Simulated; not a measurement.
Program: an electronic-structure code.

Input file:

```yaml
crystal:
  lattice:
    - [7.53, 0.0, 0.0]
    - [-3.765, 6.521171, 0.0]
    - [0.0, 0.0, 11.0]
  atoms:
    - { symbol: B, position: [-0.0007692, -0.00215734, 0.10647991] }
    - { symbol: "N", position: [0.22145399, 0.10895521, 0.10661588] }
    - { symbol: B, position: [-0.00076793, 0.33117656, 0.10649388] }
    - { symbol: "N", position: [0.22145535, 0.4422877, 0.10656345] }
    - { symbol: B, position: [-0.00076738, 0.66451036, 0.1065873] }
    - { symbol: "N", position: [0.22145528, 0.77562225, 0.1065474] }
    - { symbol: B, position: [0.33256528, -0.00215697, 0.10650144] }
    - { symbol: "N", position: [0.55478711, 0.10895542, 0.10654593] }
    - { symbol: B, position: [0.33256531, 0.33117796, 0.10660791] }
    - { symbol: "N", position: [0.55478692, 0.44228759, 0.10658625] }
    - { symbol: B, position: [0.33256648, 0.66451096, 0.1065088] }
    - { symbol: "N", position: [0.5547886, 0.77562171, 0.10654491] }
    - { symbol: B, position: [0.66590023, -0.00215746, 0.10651854] }
    - { symbol: "N", position: [0.88812087, 0.10895408, 0.10654966] }
    - { symbol: B, position: [0.66590022, 0.33117767, 0.10650836] }
    - { symbol: "N", position: [0.88812125, 0.44228798, 0.10654499] }
    - { symbol: B, position: [0.66590039, 0.66451245, 0.1064628] }
    - { symbol: "N", position: [0.8881211, 0.77562146, 0.10655517] }
    - { symbol: H, position: [0.39892695, 0.23476763, -0.21863149], spin: 0.94 }
magnetization:
  spin_polarized: true
basis:
  ecutwfc: 420.0
kpoints:
  mp_grid: { grid: [2, 2, 1] }
hamiltonian:
  xc: pbe
scf:
  occupations: { method: gaussian, width: 0.02 }
  lower_state_search: "off"
  max_iter: 77
neb:
  images: 0
  f_tol: 0.05
  initial_path: idpp
  max_iterations: 8
  final_atoms:
    - { symbol: B, position: [-0.00076737, -0.00215629, 0.1065873] }
    - { symbol: "N", position: [0.22145529, 0.1089556, 0.1065474] }
    - { symbol: B, position: [-0.00076919, 0.33117601, 0.10647991] }
    - { symbol: "N", position: [0.221454, 0.44228856, 0.10661588] }
    - { symbol: B, position: [-0.00076792, 0.66450991, 0.10649388] }
    - { symbol: "N", position: [0.22145536, 0.77562105, 0.10656345] }
    - { symbol: B, position: [0.33256649, -0.00215569, 0.1065088] }
    - { symbol: "N", position: [0.55478861, 0.10895506, 0.10654491] }
    - { symbol: B, position: [0.33256529, 0.33117638, 0.10650144] }
    - { symbol: "N", position: [0.55478712, 0.44228877, 0.10654593] }
    - { symbol: B, position: [0.33256532, 0.66451131, 0.10660791] }
    - { symbol: "N", position: [0.55478693, 0.77562094, 0.10658625] }
    - { symbol: B, position: [0.6659004, -0.0021542, 0.1064628] }
    - { symbol: "N", position: [0.88812111, 0.10895481, 0.10655517] }
    - { symbol: B, position: [0.66590024, 0.33117589, 0.10651854] }
    - { symbol: "N", position: [0.88812088, 0.44228743, 0.10654966] }
    - { symbol: B, position: [0.66590023, 0.66451102, 0.10650836] }
    - { symbol: "N", position: [0.88812126, 0.77562133, 0.10654499] }
    - { symbol: H, position: [0.39892696, 0.56810098, -0.21863149] }
  order_check: true
```

Run as:

```bash
$ dft run input.yaml --threads 2 --pin off --max-ram 5120MiB --backend cpu --events-out ev --progress --plain --runs-dir out
```

**Question.** What happens when this is run?

**Answer.** The program refused the input.

```
Error: invalid value for `neb.images`: must be ≥ 1; got 0
```

Cost: the PBE path search behind this (19 atoms in its input) lasted 0.03 s of wall time on 2 threads of Arm Neoverse V1. The host was shared, and the program was a development build.
